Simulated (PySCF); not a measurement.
PySCF input file for FeCl4, SMILES [Cl][Fe-]([Cl])([Cl])[Cl] (connectivity only; charge and spin as stated), charge -1, multiplicity 6, CAM-B3LYP/def2-SVPD. Geometry optimised at B3LYP-D3(BJ)/def2-SVPD. The spin state was assumed, not searched. The isomer is the one that the SMILES or the coordinates give; other isomers of the formula were not compared.

```python
import numpy as np
from pyscf import gto, scf, dft, lo
from pyscf.data import radii
from pyscf.prop.polarizability import uks as pol

mol = gto.M(
    atom='''
    Fe    0.00000000   -0.00000000   -0.00000000
    Cl    1.29726506    1.29726506   -1.29726506
    Cl   -1.29726506    1.29726506    1.29726507
    Cl   -1.29726506   -1.29726506   -1.29726507
    Cl    1.29726506   -1.29726507    1.29726506
    ''',
    basis='def2-SVPD',
    charge=-1,
    spin=5,
    max_memory=1600,
    verbose=4,
)
mf = dft.UKS(mol, xc='cam-b3lyp').density_fit(auxbasis='def2-universal-jkfit')
mf.grids.level = 3
mf.conv_tol = 1e-10
mf.max_cycle = 100
mf.kernel()
fine, coarse = mf.grids, dft.Grids(mol).set(level=1).build(with_non0tab=True)
for _ in range(3):  # follow internal instabilities
    mf.grids = coarse
    mo, _, stable, _ = mf.stability(return_status=True, nroots=4)
    mf.grids = fine
    if stable:
        break
    mf.kernel(mf.make_rdm1(mo, mf.mo_occ))
mf.analyze()

# [left out here: the lines that compute and print the populations, bond orders and multipoles]
```

Program output:

```
PySCF version 2.14.0

[INPUT] verbose = 4
[INPUT] num. atoms = 5
[INPUT] num. electrons = 95
[INPUT] charge = -1
[INPUT] spin (= nelec alpha-beta = 2S) = 5
[INPUT] symmetry False subgroup None
[INPUT] Mole.unit = angstrom
[INPUT] Symbol           X                Y                Z      unit          X                Y                Z       unit  Magmom
[INPUT]  1 Fe     0.000000000000   0.000000000000   0.000000000000 AA    0.000000000000   0.000000000000   0.000000000000 Bohr   0.0
[INPUT]  2 Cl     1.297265060000   1.297265060000  -1.297265060000 AA    2.451475674367   2.451475674367  -2.451475674367 Bohr   0.0
[INPUT]  3 Cl    -1.297265060000   1.297265060000   1.297265070000 AA   -2.451475674367   2.451475674367   2.451475693265 Bohr   0.0
[INPUT]  4 Cl    -1.297265060000  -1.297265060000  -1.297265070000 AA   -2.451475674367  -2.451475674367  -2.451475693265 Bohr   0.0
[INPUT]  5 Cl     1.297265060000  -1.297265070000   1.297265060000 AA    2.451475674367  -2.451475693265   2.451475674367 Bohr   0.0

nuclear repulsion = 666.462600118999
number of shells = 56
number of NR pGTOs = 256
number of NR cGTOs = 142
basis = def2-SVPD
ecp = {}


******** <class 'pyscf.df.df_jk.DFUKS'> ********
method = DFUKS
initial guess = minao
damping factor = 0
level_shift factor = 0
DIIS = <class 'pyscf.scf.diis.CDIIS'>
diis_start_cycle = 1
diis_space = 8
diis_damp = 0
SCF conv_tol = 1e-10
SCF conv_tol_grad = None
SCF max_cycles = 100
direct_scf = False
number electrons alpha = 50  beta = 45
XC library pyscf.dft.libxc version 7.1.2
    S. Lehtola, C. Steigemann, M. J. T. Oliveira, and M. A. L. Marques,  SoftwareX 7, 1–5 (2018)
XC functionals = cam-b3lyp
    T. Yanai, D. P. Tew, and N. C. Handy,  Chem. Phys. Lett. 393, 51 (2004)
radial grids:
    Treutler-Ahlrichs [JCP 102, 346 (1995); DOI:10.1063/1.469408] (M4) radial grids

becke partition: Becke, JCP 88, 2547 (1988); DOI:10.1063/1.454033
pruning grids: <function nwchem_prune>
grids dens level: 3
symmetrized grids: False
[...]
spin_pop of  1 Cl 4dxy     -0.00008
spin_pop of  1 Cl 4dyz     -0.00008
spin_pop of  1 Cl 4dz^2    -0.00010
spin_pop of  1 Cl 4dxz     -0.00008
spin_pop of  1 Cl 4dx2-y2   -0.00010
spin_pop of  2 Cl 1s        0.00000
spin_pop of  2 Cl 2s       -0.00000
spin_pop of  2 Cl 3s        0.00497
spin_pop of  2 Cl 4s        0.00017
spin_pop of  2 Cl 5s        0.00009
spin_pop of  2 Cl 2px       0.00000
spin_pop of  2 Cl 2py       0.00000
spin_pop of  2 Cl 2pz       0.00000
spin_pop of  2 Cl 3px       0.07836
spin_pop of  2 Cl 3py       0.07836
spin_pop of  2 Cl 3pz       0.07836
spin_pop of  2 Cl 4px      -0.00031
spin_pop of  2 Cl 4py      -0.00031
spin_pop of  2 Cl 4pz      -0.00031
spin_pop of  2 Cl 5px       0.00009
spin_pop of  2 Cl 5py       0.00009
spin_pop of  2 Cl 5pz       0.00009
spin_pop of  2 Cl 3dxy     -0.00056
spin_pop of  2 Cl 3dyz     -0.00056
spin_pop of  2 Cl 3dz^2    -0.00039
spin_pop of  2 Cl 3dxz     -0.00056
spin_pop of  2 Cl 3dx2-y2   -0.00039
spin_pop of  2 Cl 4dxy     -0.00008
spin_pop of  2 Cl 4dyz     -0.00008
spin_pop of  2 Cl 4dz^2    -0.00010
spin_pop of  2 Cl 4dxz     -0.00008
spin_pop of  2 Cl 4dx2-y2   -0.00010
spin_pop of  3 Cl 1s        0.00000
spin_pop of  3 Cl 2s       -0.00000
spin_pop of  3 Cl 3s        0.00497
spin_pop of  3 Cl 4s        0.00017
spin_pop of  3 Cl 5s        0.00009
spin_pop of  3 Cl 2px       0.00000
spin_pop of  3 Cl 2py       0.00000
spin_pop of  3 Cl 2pz       0.00000
spin_pop of  3 Cl 3px       0.07836
spin_pop of  3 Cl 3py       0.07836
spin_pop of  3 Cl 3pz       0.07836
spin_pop of  3 Cl 4px      -0.00031
spin_pop of  3 Cl 4py      -0.00031
spin_pop of  3 Cl 4pz      -0.00031
spin_pop of  3 Cl 5px       0.00009
spin_pop of  3 Cl 5py       0.00009
spin_pop of  3 Cl 5pz       0.00009
spin_pop of  3 Cl 3dxy     -0.00056
spin_pop of  3 Cl 3dyz     -0.00056
spin_pop of  3 Cl 3dz^2    -0.00039
spin_pop of  3 Cl 3dxz     -0.00056
spin_pop of  3 Cl 3dx2-y2   -0.00039
spin_pop of  3 Cl 4dxy     -0.00008
spin_pop of  3 Cl 4dyz     -0.00008
spin_pop of  3 Cl 4dz^2    -0.00010
spin_pop of  3 Cl 4dxz     -0.00008
spin_pop of  3 Cl 4dx2-y2   -0.00010
spin_pop of  4 Cl 1s        0.00000
spin_pop of  4 Cl 2s       -0.00000
spin_pop of  4 Cl 3s        0.00497
spin_pop of  4 Cl 4s        0.00017
spin_pop of  4 Cl 5s        0.00009
spin_pop of  4 Cl 2px       0.00000
spin_pop of  4 Cl 2py       0.00000
spin_pop of  4 Cl 2pz       0.00000
spin_pop of  4 Cl 3px       0.07836
spin_pop of  4 Cl 3py       0.07836
spin_pop of  4 Cl 3pz       0.07836
spin_pop of  4 Cl 4px      -0.00031
spin_pop of  4 Cl 4py      -0.00031
spin_pop of  4 Cl 4pz      -0.00031
spin_pop of  4 Cl 5px       0.00009
spin_pop of  4 Cl 5py       0.00009
spin_pop of  4 Cl 5pz       0.00009
spin_pop of  4 Cl 3dxy     -0.00056
spin_pop of  4 Cl 3dyz     -0.00056
spin_pop of  4 Cl 3dz^2    -0.00039
spin_pop of  4 Cl 3dxz     -0.00056
spin_pop of  4 Cl 3dx2-y2   -0.00039
spin_pop of  4 Cl 4dxy     -0.00008
spin_pop of  4 Cl 4dyz     -0.00008
spin_pop of  4 Cl 4dz^2    -0.00010
spin_pop of  4 Cl 4dxz     -0.00008
spin_pop of  4 Cl 4dx2-y2   -0.00010
 ** Mulliken Spin Density (per atom)  **
spin density of  0 Fe =      4.05279
spin density of  1 Cl =      0.23680
spin density of  2 Cl =      0.23680
spin density of  3 Cl =      0.23680
spin density of  4 Cl =      0.23680
 ** Mulliken pop alpha/beta on meta-lowdin orthogonal AOs **
 ** Mulliken pop       alpha | beta **
pop of  0 Fe 1s        1.00000 | 1.00000
pop of  0 Fe 2s        0.99999 | 0.99999
pop of  0 Fe 3s        0.99999 | 0.99995
pop of  0 Fe 4s        0.23514 | 0.23647
pop of  0 Fe 5s        0.00492 | 0.00415
pop of  0 Fe 2px       0.99999 | 0.99999
pop of  0 Fe 2py       0.99999 | 0.99999
pop of  0 Fe 2pz       0.99999 | 0.99999
pop of  0 Fe 3px       0.99992 | 0.99997
pop of  0 Fe 3py       0.99992 | 0.99997
pop of  0 Fe 3pz       0.99992 | 0.99997
pop of  0 Fe 4px       0.00844 | 0.00713
pop of  0 Fe 4py       0.00844 | 0.00713
pop of  0 Fe 4pz       0.00844 | 0.00713
pop of  0 Fe 5px       0.00194 | 0.00149
pop of  0 Fe 5py       0.00194 | 0.00149
pop of  0 Fe 5pz       0.00194 | 0.00149
pop of  0 Fe 3dxy      0.99492 | 0.23801
pop of  0 Fe 3dyz      0.99492 | 0.23801
pop of  0 Fe 3dz^2     0.99566 | 0.11475
pop of  0 Fe 3dxz      0.99492 | 0.23801
pop of  0 Fe 3dx2-y2    0.99566 | 0.11475
pop of  0 Fe 4dxy      0.00386 | 0.00096
pop of  0 Fe 4dyz      0.00386 | 0.00096
pop of  0 Fe 4dz^2     0.00453 | 0.00104
pop of  0 Fe 4dxz      0.00386 | 0.00096
pop of  0 Fe 4dx2-y2    0.00453 | 0.00104
pop of  0 Fe 4f-3      0.00001 | 0.00001
pop of  0 Fe 4f-2      0.00001 | 0.00003
pop of  0 Fe 4f-1      0.00001 | 0.00002
pop of  0 Fe 4f+0      0.00001 | 0.00001
pop of  0 Fe 4f+1      0.00001 | 0.00002
pop of  0 Fe 4f+2      0.00001 | 0.00002
pop of  0 Fe 4f+3      0.00001 | 0.00001
pop of  1 Cl 1s        1.00000 | 1.00000
pop of  1 Cl 2s        0.99991 | 0.99991
pop of  1 Cl 3s        0.97347 | 0.96849
pop of  1 Cl 4s        0.00123 | 0.00107
pop of  1 Cl 5s        0.00064 | 0.00055
pop of  1 Cl 2px       0.99996 | 0.99996
pop of  1 Cl 2py       0.99996 | 0.99996
pop of  1 Cl 2pz       0.99996 | 0.99996
pop of  1 Cl 3px       0.98199 | 0.90363
pop of  1 Cl 3py       0.98199 | 0.90363
pop of  1 Cl 3pz       0.98199 | 0.90363
pop of  1 Cl 4px       0.00098 | 0.00129
pop of  1 Cl 4py       0.00098 | 0.00129
pop of  1 Cl 4pz       0.00098 | 0.00129
pop of  1 Cl 5px       0.00037 | 0.00028
pop of  1 Cl 5py       0.00037 | 0.00028
pop of  1 Cl 5pz       0.00037 | 0.00028
pop of  1 Cl 3dxy      0.00121 | 0.00177
pop of  1 Cl 3dyz      0.00121 | 0.00177
pop of  1 Cl 3dz^2     0.00073 | 0.00112
pop of  1 Cl 3dxz      0.00121 | 0.00177
pop of  1 Cl 3dx2-y2    0.00073 | 0.00112
pop of  1 Cl 4dxy      0.00056 | 0.00064
pop of  1 Cl 4dyz      0.00056 | 0.00064
pop of  1 Cl 4dz^2     0.00056 | 0.00065
pop of  1 Cl 4dxz      0.00056 | 0.00064
pop of  1 Cl 4dx2-y2    0.00056 | 0.00065
pop of  2 Cl 1s        1.00000 | 1.00000
pop of  2 Cl 2s        0.99991 | 0.99991
pop of  2 Cl 3s        0.97347 | 0.96849
pop of  2 Cl 4s        0.00123 | 0.00107
pop of  2 Cl 5s        0.00064 | 0.00055
pop of  2 Cl 2px       0.99996 | 0.99996
pop of  2 Cl 2py       0.99996 | 0.99996
pop of  2 Cl 2pz       0.99996 | 0.99996
pop of  2 Cl 3px       0.98199 | 0.90363
pop of  2 Cl 3py       0.98199 | 0.90363
pop of  2 Cl 3pz       0.98199 | 0.90363
pop of  2 Cl 4px       0.00098 | 0.00129
pop of  2 Cl 4py       0.00098 | 0.00129
pop of  2 Cl 4pz       0.00098 | 0.00129
pop of  2 Cl 5px       0.00037 | 0.00028
pop of  2 Cl 5py       0.00037 | 0.00028
pop of  2 Cl 5pz       0.00037 | 0.00028
pop of  2 Cl 3dxy      0.00121 | 0.00177
pop of  2 Cl 3dyz      0.00121 | 0.00177
pop of  2 Cl 3dz^2     0.00073 | 0.00112
pop of  2 Cl 3dxz      0.00121 | 0.00177
pop of  2 Cl 3dx2-y2    0.00073 | 0.00112
pop of  2 Cl 4dxy      0.00056 | 0.00064
pop of  2 Cl 4dyz      0.00056 | 0.00064
pop of  2 Cl 4dz^2     0.00056 | 0.00065
pop of  2 Cl 4dxz      0.00056 | 0.00064
pop of  2 Cl 4dx2-y2    0.00056 | 0.00065
pop of  3 Cl 1s        1.00000 | 1.00000
pop of  3 Cl 2s        0.99991 | 0.99991
pop of  3 Cl 3s        0.97347 | 0.96849
pop of  3 Cl 4s        0.00123 | 0.00107
pop of  3 Cl 5s        0.00064 | 0.00055
pop of  3 Cl 2px       0.99996 | 0.99996
pop of  3 Cl 2py       0.99996 | 0.99996
pop of  3 Cl 2pz       0.99996 | 0.99996
pop of  3 Cl 3px       0.98199 | 0.90363
pop of  3 Cl 3py       0.98199 | 0.90363
pop of  3 Cl 3pz       0.98199 | 0.90363
pop of  3 Cl 4px       0.00098 | 0.00129
pop of  3 Cl 4py       0.00098 | 0.00129
pop of  3 Cl 4pz       0.00098 | 0.00129
pop of  3 Cl 5px       0.00037 | 0.00028
pop of  3 Cl 5py       0.00037 | 0.00028
pop of  3 Cl 5pz       0.00037 | 0.00028
pop of  3 Cl 3dxy      0.00121 | 0.00177
pop of  3 Cl 3dyz      0.00121 | 0.00177
pop of  3 Cl 3dz^2     0.00073 | 0.00112
pop of  3 Cl 3dxz      0.00121 | 0.00177
pop of  3 Cl 3dx2-y2    0.00073 | 0.00112
pop of  3 Cl 4dxy      0.00056 | 0.00064
pop of  3 Cl 4dyz      0.00056 | 0.00064
pop of  3 Cl 4dz^2     0.00056 | 0.00065
pop of  3 Cl 4dxz      0.00056 | 0.00064
pop of  3 Cl 4dx2-y2    0.00056 | 0.00065
pop of  4 Cl 1s        1.00000 | 1.00000
pop of  4 Cl 2s        0.99991 | 0.99991
pop of  4 Cl 3s        0.97347 | 0.96849
pop of  4 Cl 4s        0.00123 | 0.00107
pop of  4 Cl 5s        0.00064 | 0.00055
pop of  4 Cl 2px       0.99996 | 0.99996
pop of  4 Cl 2py       0.99996 | 0.99996
pop of  4 Cl 2pz       0.99996 | 0.99996
pop of  4 Cl 3px       0.98199 | 0.90363
pop of  4 Cl 3py       0.98199 | 0.90363
pop of  4 Cl 3pz       0.98199 | 0.90363
pop of  4 Cl 4px       0.00098 | 0.00129
pop of  4 Cl 4py       0.00098 | 0.00129
pop of  4 Cl 4pz       0.00098 | 0.00129
pop of  4 Cl 5px       0.00037 | 0.00028
pop of  4 Cl 5py       0.00037 | 0.00028
pop of  4 Cl 5pz       0.00037 | 0.00028
pop of  4 Cl 3dxy      0.00121 | 0.00177
pop of  4 Cl 3dyz      0.00121 | 0.00177
pop of  4 Cl 3dz^2     0.00073 | 0.00112
pop of  4 Cl 3dxz      0.00121 | 0.00177
pop of  4 Cl 3dx2-y2    0.00073 | 0.00112
pop of  4 Cl 4dxy      0.00056 | 0.00064
pop of  4 Cl 4dyz      0.00056 | 0.00064
pop of  4 Cl 4dz^2     0.00056 | 0.00065
pop of  4 Cl 4dxz      0.00056 | 0.00064
pop of  4 Cl 4dx2-y2    0.00056 | 0.00065
In total            50.00000 | 45.00000
 [note: PySCF takes these on meta-Lowdin orbitals]
 ** Mulliken atomic charges   ( Nelec_alpha | Nelec_beta ) **
charge of  0Fe =      1.51739  (    14.26770     10.21491 )
charge of  1Cl =     -0.62935  (     8.93307      8.69627 )
charge of  2Cl =     -0.62935  (     8.93307      8.69627 )
charge of  3Cl =     -0.62935  (     8.93307      8.69627 )
charge of  4Cl =     -0.62935  (     8.93307      8.69627 )

WARN: System has nonzero charge -1; the dipole moment is origin-dependent.
Location of origin: [0. 0. 0.]

Dipole moment(X, Y, Z, Debye): -0.00000,  0.00000, -0.00000
Mulliken charges [ 0.7571 -0.4393 -0.4393 -0.4393 -0.4393] spin [4.1883 0.2029 0.2029 0.2029 0.2029]
lowdin charges [ 0.6778 -0.4194 -0.4194 -0.4194 -0.4194] spin [4.0766 0.2308 0.2308 0.2308 0.2308]
meta_lowdin charges [ 1.5174 -0.6293 -0.6293 -0.6293 -0.6293] spin [4.0528 0.2368 0.2368 0.2368 0.2368]
bond order Fe1-Cl2: Mayer 0.897, Wiberg (Lowdin) 1.141
bond order Fe1-Cl3: Mayer 0.897, Wiberg (Lowdin) 1.141
bond order Cl2-Cl3: Mayer -0.043, Wiberg (Lowdin) 0.157
bond order Fe1-Cl4: Mayer 0.897, Wiberg (Lowdin) 1.141
bond order Cl2-Cl4: Mayer -0.043, Wiberg (Lowdin) 0.157
bond order Cl3-Cl4: Mayer -0.043, Wiberg (Lowdin) 0.157
bond order Fe1-Cl5: Mayer 0.897, Wiberg (Lowdin) 1.141
bond order Cl2-Cl5: Mayer -0.043, Wiberg (Lowdin) 0.157
bond order Cl3-Cl5: Mayer -0.043, Wiberg (Lowdin) 0.157
bond order Cl4-Cl5: Mayer -0.043, Wiberg (Lowdin) 0.157
dipole / D [-0.  0. -0.] traceless quadrupole (Buckingham) / D A [[ 0.  0. -0.]
 [ 0.  0.  0.]
 [-0.  0. -0.]]
ESP charges [ 0.5495 -0.3874 -0.3874 -0.3874 -0.3874]
Isotropic polarizability 107.351416168
Polarizability anisotropy 1.06019073691e-05
```

The run converged.

Cost: around 4 core-minutes (rough).
